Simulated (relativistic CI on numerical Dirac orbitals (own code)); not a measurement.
# Calculated levels, Md⁸⁷⁺

Computed by Dirac-Coulomb-Breit CI, KLI orbitals optimised for each configuration, model QED, unscaled Slater integrals (own radial code, finite nucleus).

Configurations in the expansion (outside the closed core [Ne]): 3s²3p², 3s²3p3d, 3s3p³, 3s²3d², 3p⁴, 3s3p²3d, 3p²3d², 3s3p3d², 3p³3d, 3s²3d4s, 3s²3d4p, 3s²3p4s, 3s3p3d4s, 3s²3p4p, 3p³4s, 3s3p3d4p. Levels of other configurations are missing.

The lowest level is 3s²3p² ³P0, with 67 % of that term; Hund's rules for 3s²3p² give ³P with J = 0, in agreement.

| No. | Configuration | Term | J | E (eV) | % | Next component (%) |
| --- | --- | --- | --- | --- | --- | --- |
| 1 | 3s²3p² | ³P | 0 | 0.00 | 67 | 33 ¹S |
| 2 | 3s²3p² | ³P | 1 | 1680.06 | 100 |  |
| 3 | 3s²3p² | ¹D | 2 | 1692.47 | 66 | 34 ³P |
| 4 | 3s3p³(2P°) | ³P° | 2 | 1968.62 | 48 | 23 ⁵S° |
| 5 | 3s3p³(2P°) | ¹P° | 1 | 2000.33 | 22 | 20 ³D° |
| 6 | 3s²3p3d | ³F° | 2 | 2005.60 | 73 | 19 ¹D° |
| 7 | 3s²3p3d | ³D° | 1 | 2087.14 | 35 | 22 ¹P° |
| 8 | 3s3p²(1S)<2S>3d | ³D | 1 | 2301.88 | 48 | 34 ⁵F |
| 9 | 3s3p²(1S)<2S>3d | ³D | 2 | 2313.87 | 30 | 17 ³F |
| 10 | 3s²3p3d | ³P° | 2 | 2376.15 | 47 | 35 ³D° |
| 11 | 3s²3p3d | ³F° | 3 | 2380.15 | 47 | 31 ¹F° |
| 12 | 3s3p²(1S)<2S>3d | ³D | 3 | 2666.08 | 39 | 16 ⁵D |
| 13 | 3s3p²(1S)<2S>3d | ³D | 2 | 2688.50 | 26 | 25 ³F |
| 14 | 3s²3p² | ³P | 2 | 3385.87 | 65 | 34 ¹D |
| 15 | 3s²3p² | ¹S | 0 | 3416.21 | 67 | 32 ³P |
| 16 | 3s3p³(2D°) | ³D° | 2 | 3629.64 | 49 | 43 ⁵S° |
| 17 | 3s3p³(2D°) | ³D° | 3 | 3659.83 | 94 | 3 3s²3p3d ³F° |
| 18 | 3s3p³(2P°) | ³P° | 0 | 3670.26 | 76 | 24 3s²3p3d ³P° |
| 19 | 3s3p³(2D°) | ¹D° | 2 | 3688.27 | 44 | 21 3s²3p3d ³D° |
| 20 | 3s3p³(2P°) | ³P° | 1 | 3693.50 | 22 | 20 3s²3p3d ³P° |
| 21 | 3s3p³(2P°) | ³P° | 1 | 3718.26 | 35 | 26 ³S° |
| 22 | 3s²3p3d | ³F° | 3 | 3744.33 | 48 | 38 ¹F° |
| 23 | 3s²3p3d | ³P° | 0 | 3762.98 | 76 | 24 3s3p³ ³P° |
| 24 | 3s²3p3d | ³P° | 1 | 3763.58 | 35 | 26 ³D° |
| 25 | 3s3p³(2D°) | ¹D° | 2 | 3767.07 | 33 | 28 3s²3p3d ³D° |
| 26 | 3s3p²(3P)<4P>3d | ⁵F | 2 | 3939.05 | 36 | 22 ³F |
| 27 | 3s3p²(3P)<4P>3d | ⁵D | 0 | 3945.74 | 77 | 17 ³P |
| 28 | 3s3p²(3P)<4P>3d | ⁵D | 1 | 3948.88 | 48 | 24 ⁵F |
| 29 | 3s3p²(3P)<4P>3d | ⁵F | 3 | 3957.97 | 39 | 36 ³F |
| 30 | 3s3p²(1D)<2D>3d | ³G | 4 | 3984.61 | 33 | 27 ³F |
| 31 | 3p⁴ | ³P | 2 | 3986.73 | 32 | 16 ¹D |
| 32 | 3s3p²(3P)<2P>3d | ³F | 2 | 4002.25 | 48 | 12 3s²3d² ³F |
| 33 | 3p⁴ | ¹S | 0 | 4010.88 | 36 | 23 3s3p²3d ³P |
| 34 | 3s3p²(3P)<4P>3d | ³D | 3 | 4018.58 | 28 | 24 ¹F |
| 35 | 3s3p²(1D)<2D>3d | ³P | 1 | 4026.59 | 24 | 17 ³D |
| 36 | 3s3p²(1D)<2D>3d | ³G | 3 | 4030.03 | 31 | 25 ³F |
| 37 | 3s3p²(3P)<2P>3d | ³D | 1 | 4031.81 | 44 | 16 ⁵P |
| 38 | 3s3p²(1D)<2D>3d | ³D | 2 | 4038.90 | 25 | 13 3p⁴ ³P |
| 39 | 3s²3p3d | ³F° | 4 | 4047.63 | 99 |  |
| 40 | 3s²3p3d | ¹D° | 2 | 4064.10 | 44 | 43 ³P° |
| 41 | 3s²3d² | ³F | 2 | 4069.70 | 22 | 22 3s3p²3d ³F |
| 42 | 3s3p²(1D)<2D>3d | ³D | 1 | 4077.33 | 36 | 27 ¹P |
| 43 | 3s²3d² | ³P | 0 | 4081.92 | 25 | 23 3p⁴ ¹S |
| 44 | 3s²3p3d | ³D° | 3 | 4092.39 | 67 | 30 ¹F° |
| 45 | 3s²3p3d | ¹P° | 1 | 4109.81 | 61 | 27 ³P° |
| 46 | 3s²3d² | ³F | 2 | 4129.00 | 33 | 17 3s3p²3d ³F |
| 47 | 3s²3d² | ³P | 0 | 4167.22 | 34 | 33 3s3p²3d ³P |
| 48 | 3s3p<3P°>3d²(3F) | ⁵G° | 2 | 4275.50 | 32 | 25 ³F° |
| 49 | 3s3p²(3P)<4P>3d | ⁵D | 4 | 4285.02 | 46 | 35 ⁵F |
| 50 | 3p³(2P°)3d | ³P° | 0 | 4307.30 | 42 | 21 3s3p3d² ³P° |
| 51 | 3s3p<1P°>3d²(3F) | ³G° | 3 | 4310.55 | 21 | 17 ³F° |
| 52 | 3s3p<3P°>3d²(3F) | ⁵G° | 2 | 4313.62 | 20 | 18 3p³3d ³D° |
| 53 | 3s3p²(3P)<4P>3d | ³P | 2 | 4316.78 | 33 | 17 ⁵P |
| 54 | 3s3p²(1D)<2D>3d | ³G | 5 | 4319.47 | 64 | 36 ⁵F |
| 55 | 3p³(2P°)3d | ³D° | 1 | 4321.20 | 29 | 22 ³P° |
| 56 | 3s3p²(3P)<4P>3d | ³F | 3 | 4330.73 | 37 | 34 ⁵P |
| 57 | 3p³(2P°)3d | ³F° | 3 | 4338.97 | 19 | 16 ¹F° |
| 58 | 3s3p²(1D)<2D>3d | ³D | 3 | 4346.39 | 61 | 11 ¹F |
| 59 | 3s3p²(3P)<4P>3d | ³P | 1 | 4350.77 | 32 | 30 ³D |
| 60 | 3s3p²(1D)<2D>3d | ³F | 4 | 4353.10 | 42 | 32 ¹G |
| 61 | 3s3p²(1D)<2D>3d | ¹D | 2 | 4358.87 | 34 | 23 ³P |
| 62 | 3s3p²(3P)<2P>3d | ³D | 3 | 4366.36 | 35 | 18 3s²3d² ³F |
| 63 | 3s3p²(3P)<2P>3d | ³F | 4 | 4370.01 | 52 | 21 ³G |
| 64 | 3s3p²3d | ³D | 1 | 4373.69 | 28 | 25 ³P |
| 65 | 3s3p<1P°>3d²(3F) | ³D° | 1 | 4377.04 | 33 | 22 ⁵F° |
| 66 | 3s3p<3P°>3d²(1S) | ³P° | 0 | 4379.87 | 34 | 30 ⁵D° |
| 67 | 3s3p<3P°>3d²(1S) | ³P° | 1 | 4389.65 | 22 | 20 ³D° |
| 68 | 3s3p²3d | ³P | 2 | 4391.48 | 20 | 17 ³D |
| 69 | 3s3p²(3P)<2P>3d | ¹F | 3 | 4394.08 | 29 | 28 ³F |
| 70 | 3s3p²(3P)<4P>3d | ³D | 1 | 4394.24 | 28 | 25 ¹P |

Energies count from the lowest computed level; ° marks odd parity. Percentages are summed over parent terms; the parents shown are those of the largest component, closed shells are left out there, and <> holds an intermediate term.

The mean weight of the leading LS term, summed over parents, in these 70 levels is 43 %, and that of the leading jj configuration (from the same eigenvectors) 85 %, so jj coupling describes them better and the LS labels are nominal.

At this charge energies of transitions that change n are usually good to better than 1 %, and those within a shell (Δn = 0) to a few per cent.

LS names give the leading component of a level, which can be under half, so a name can repeat, a term be missing and a line seem to break the LS rules.

Timing: the calculation behind this took 0.76 s of wall time on one thread (processor not recorded).
